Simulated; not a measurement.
```yaml
crystal:
  periodic: [false, false, false]
  atoms:
    - {symbol: F, position_ang: [-7.654617, -1.611246, 0.039738]}
    - {symbol: C, position_ang: [-6.385498, -0.588319, 0.246593]}
    - {symbol: C, position_ang: [-6.288035, 0.702390, -0.138943]}
    - {symbol: C, position_ang: [-5.469987, 1.312060, 0.021049]}
    - {symbol: C, position_ang: [-4.279494, 0.600263, 0.036729]}
    - {symbol: C, position_ang: [-4.315688, -0.537583, -0.254710]}
    - {symbol: C, position_ang: [-5.446454, -1.559359, -0.035907]}
    - {symbol: C, position_ang: [-2.850169, -1.236115, 0.006429]}
    - {symbol: N, position_ang: [-2.390788, -2.518384, -0.114499]}
    - {symbol: C, position_ang: [-0.974154, -2.618902, -0.097263]}
    - {symbol: N, position_ang: [-0.040123, -1.953971, -0.152037]}
    - {symbol: C, position_ang: [1.279135, -2.558984, 0.065333]}
    - {symbol: N, position_ang: [2.270571, -2.271904, 0.019029]}
    - {symbol: C, position_ang: [2.829875, -0.834503, -0.219711]}
    - {symbol: N, position_ang: [2.130044, -0.050643, -0.014693]}
    - {symbol: C, position_ang: [2.890058, 1.007977, 0.085011]}
    - {symbol: N, position_ang: [2.415423, 2.497195, -0.210795]}
    - {symbol: C, position_ang: [1.178674, 2.682455, 0.202977]}
    - {symbol: N, position_ang: [0.056965, 2.004053, -0.024312]}
    - {symbol: C, position_ang: [-1.294320, 2.826694, -0.183643]}
    - {symbol: N, position_ang: [-2.461111, 2.247587, 0.067164]}
    - {symbol: C, position_ang: [-2.496506, 1.209092, -0.207225]}
    - {symbol: N, position_ang: [-1.780319, -0.135603, 0.124426]}
    - {symbol: C, position_ang: [-0.520821, 4.116852, 0.054683]}
    - {symbol: C, position_ang: [-1.373085, 5.176055, 0.079809]}
    - {symbol: C, position_ang: [-0.820797, 6.305993, -0.239965]}
    - {symbol: F, position_ang: [-1.234079, 7.780537, -0.001970]}
    - {symbol: C, position_ang: [0.442069, 6.705300, 0.005453]}
    - {symbol: C, position_ang: [1.430630, 4.894802, -0.228611]}
    - {symbol: C, position_ang: [0.546230, 4.070761, -0.235243]}
    - {symbol: C, position_ang: [4.250171, 0.785289, 0.028735]}
    - {symbol: C, position_ang: [5.601168, 1.342646, -0.081899]}
    - {symbol: C, position_ang: [6.398104, 0.641581, 0.002862]}
    - {symbol: F, position_ang: [7.704026, 1.284525, -0.011431]}
    - {symbol: C, position_ang: [6.629323, -0.584941, 0.012575]}
    - {symbol: C, position_ang: [5.110847, -1.546046, -0.137388]}
    - {symbol: C, position_ang: [4.205171, -0.625268, 0.021931]}
    - {symbol: C, position_ang: [0.530537, -4.302912, -0.320453]}
    - {symbol: C, position_ang: [1.509799, -5.615601, 0.059958]}
    - {symbol: C, position_ang: [0.624578, -6.710715, -0.121018]}
    - {symbol: F, position_ang: [1.324113, -7.726275, -0.049556]}
    - {symbol: C, position_ang: [-0.855006, -6.634163, 0.011559]}
    - {symbol: C, position_ang: [-1.336911, -5.302420, 0.048671]}
    - {symbol: C, position_ang: [-0.744686, -4.105670, 0.304207]}
    - {symbol: H, position_ang: [-7.426191, 1.234524, 0.186375]}
    - {symbol: H, position_ang: [-5.340886, 2.336396, -0.113542]}
    - {symbol: H, position_ang: [-5.293652, -2.505809, -0.315963]}
    - {symbol: H, position_ang: [-2.511588, 5.256950, 0.026132]}
    - {symbol: H, position_ang: [1.404558, 7.490017, 0.015188]}
    - {symbol: H, position_ang: [2.664288, 5.472149, 0.098546]}
    - {symbol: H, position_ang: [5.351782, 2.776106, 0.128612]}
    - {symbol: H, position_ang: [7.425240, -1.308118, -0.202443]}
    - {symbol: H, position_ang: [4.967093, -2.850359, -0.009834]}
    - {symbol: H, position_ang: [2.371530, -4.994532, 0.077036]}
    - {symbol: H, position_ang: [-1.297991, -7.454128, 0.036966]}
    - {symbol: H, position_ang: [-2.297519, -5.172396, 0.093308]}
    - {symbol: Co, position_ang: [0.132365, 0.161193, 0.221286]}
    - {symbol: Cl, position_ang: [-0.005772, 0.432444, 2.392774]}
basis:
  gaussian: {orbitals: STO-3G}
hamiltonian: {xc: {name: wB97}}
scf: {lower_state_search: light}
output: {forces: true}
```

```sh
$ dft run in.yaml --threads 4 --pin off --events-out ev --progress --plain --max-ram 66560MiB --backend cuda --devices 0, --max-vram 37GiB
```

Output, abridged:

```
Functional definition: wB97
3650 factors; integrals over basis functions are off by at most 3.2e-4 eV
1455 factors; integrals over basis functions are off by at most 2.5e-6 eV
mean field evaluation 1: about -104493.7632 eV, gradient 2.4e2 eV
mean field evaluation 2: about -102785.3871 eV, gradient 5.4e2 eV
mean field evaluation 4: about -104532.9256 eV, gradient 3.7e2 eV
mean field evaluation 8: about -104592.1640 eV, gradient 3.3e2 eV
mean field evaluation 16: about -104964.9111 eV, gradient 6.5e0 eV
mean field evaluation 32: about -104965.4818 eV, gradient 1.0e-5 eV
mean field -104965.48179650 eV, -3857.4103078624 hartree, gradient 1.5e-6 eV, S^2 0.000000; 4 other end points of the search recorded, 0 dependent functions left out
reference -104965.48177974 eV, -3857.4103072464 hartree; 170, 170 occupied and 89, 89 virtual orbitals, 3650 factors
Total energy: -104965.48177974 eV, -3857.4103072464 hartree
Atom 0 force     2.565629     5.076614     1.582621 eV/Å
Atom 1 force    -7.402055   -15.861359    -3.113233 eV/Å
Atom 2 force   -50.261715   -21.852078    -1.644410 eV/Å
Atom 3 force    41.274701    31.127556     4.775355 eV/Å
Atom 4 force     8.865014    16.513868     1.007222 eV/Å
Atom 5 force     4.318940   -23.899206    -0.042150 eV/Å
Atom 6 force     3.135433    11.873509     0.475618 eV/Å
Atom 7 force     3.603037     2.640108    -2.764977 eV/Å
Atom 8 force    -3.190420     3.263473    -0.175019 eV/Å
Atom 9 force   -16.417443   -13.873732     3.742431 eV/Å
Atom 10 force    14.504531    16.847463     0.280166 eV/Å
Atom 11 force   -40.141769   -19.561336    -1.749069 eV/Å
Atom 12 force    40.488590    14.156290    -2.612567 eV/Å
Atom 13 force    21.091119   -36.444659    -3.413366 eV/Å
Atom 14 force   -29.287736    26.118460     5.340550 eV/Å
Atom 15 force     0.569993    16.597514    -0.678207 eV/Å
Atom 16 force     3.124647    -5.446187     3.043673 eV/Å
Atom 17 force    -1.293254     4.329644    -4.836263 eV/Å
Atom 18 force    -8.439142    -8.212465    -0.005783 eV/Å
Atom 19 force    13.735566     1.195487     3.401182 eV/Å
Atom 20 force     1.669946    32.614545     5.659084 eV/Å
Atom 21 force   -10.471962   -40.476646    -2.379340 eV/Å
Atom 22 force    -1.550348     3.413034    -3.106139 eV/Å
Atom 23 force   -39.790241    -0.062562     5.552310 eV/Å
Atom 24 force    -6.584011    -3.029000    -0.104680 eV/Å
Atom 25 force     3.484463    14.709938     1.531007 eV/Å
Atom 26 force    -2.416314    -2.762537    -0.948895 eV/Å
Atom 27 force    10.789485    -7.167486    -2.483074 eV/Å
Atom 28 force    10.991366    22.637351     2.174645 eV/Å
Atom 29 force    30.225742   -10.451092    -3.851000 eV/Å
Atom 30 force     2.988589    -0.799682    -0.466520 eV/Å
Atom 31 force   -40.840567    34.883878    -0.512649 eV/Å
Atom 32 force    36.824844   -15.725407     2.174198 eV/Å
Atom 33 force     0.473712     0.266497     0.177320 eV/Å
Atom 34 force    -6.169318   -19.166472    -1.119060 eV/Å
Atom 35 force    11.319040    -3.202344     2.140240 eV/Å
Atom 36 force    -3.288206     0.435256    -2.069804 eV/Å
Atom 37 force     6.440118     0.759163     8.027571 eV/Å
Atom 38 force    -9.329343     7.986115    -3.888196 eV/Å
Atom 39 force    -1.428715     7.923591     1.903113 eV/Å
Atom 40 force     3.658131   -10.757157     0.214923 eV/Å
Atom 41 force     8.146856    12.237762    -1.306850 eV/Å
Atom 42 force     0.648469    -5.882097     1.296618 eV/Å
Atom 43 force     7.797085     1.347965    -5.843457 eV/Å
Atom 44 force     3.515365    -1.891145    -2.656974 eV/Å
Atom 45 force    -0.224364     2.740766     0.397481 eV/Å
Atom 46 force    -0.056040    -5.300339    -0.654688 eV/Å
Atom 47 force     1.586349    -1.462420     0.748399 eV/Å
Atom 48 force    -4.424364    -1.630645    -0.204011 eV/Å
Atom 49 force    -4.915310    -4.332679    -1.782350 eV/Å
Atom 50 force     2.382819    -6.224708    -1.305467 eV/Å
Atom 51 force     0.803973     1.332228     0.430068 eV/Å
Atom 52 force     0.610996     5.571722    -0.967265 eV/Å
Atom 53 force     2.844634    -1.607735     0.051984 eV/Å
Atom 54 force    -5.955241    -8.974767     0.018234 eV/Å
Atom 55 force    -8.134696    -0.235361     0.264508 eV/Å
Atom 56 force    -3.280140    -1.967811    -0.014263 eV/Å
Atom 57 force     0.813533    -0.338684     0.289206 eV/Å
Dipole moment:    -0.362865     0.099939    -0.944204 e Å
```

It took 35 s on 4 threads of AMD EPYC 7R13 on a shared host and a share (37 GiB) of an NVIDIA H100 80GB HBM3, peak host memory 1.7 GiB.

The restricted singlet is unstable towards broken spin symmetry in Hartree–Fock (as tested in another run); at RKS ωB97/STO-3G this wasn't settled.
